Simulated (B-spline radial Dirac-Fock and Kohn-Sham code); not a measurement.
# Elastic and transport cross sections of rutherfordium for electrons

Level of theory: relativistic (Dirac) partial waves in the static field of the Dirac-Fock atom with Furness-McCarthy exchange, without polarisation or absorption potentials; a radial finite-basis atomic code. σ_tr1 and σ_tr2 weight the cross section with 1 − P₁ and 1 − P₂ of cos θ; "backward" is the share scattered beyond 90°.

```tsv
energy (eV)	σ (a₀²)	σ_tr1 (a₀²)	σ_tr2 (a₀²)	σ/σ_tr1	backward (%)
586	14.2	3.55	4.72	4.01	11
838	12.8	3.08	3.59	4.16	12
1000	12.0	2.79	3.04	4.30	11
1220	?	?	?	?	?
1350	10.5	2.24	2.26	4.69	9.0
1500	10.0	2.05	2.04	4.89	8.5
2000	8.77	1.57	1.55	5.58	7.4
3000	7.25	1.02	1.07	7.09	6.0
3040	7.21	1.01	1.06	7.15	5.9
3230	7.00	0.941	0.999	7.44	5.7
3510	6.73	0.855	0.926	7.87	5.3
4800	5.78	0.587	0.693	9.85	4.0
5000	5.66	0.558	0.667	10.2	3.8
```

**Question.** Fill in the row for 1.22 keV.

**Answer.** σ = 11.0 a₀², σ_tr1 = 2.43 a₀², σ_tr2 = 2.50 a₀², σ/σ_tr1 = 4.54, backward 9.6 %. The ratio σ/σ_tr1 is roughly the number of elastic collisions that randomise the direction.

Values without a named source are computed, but for edge energies of neutral atoms, which are taken from tables.
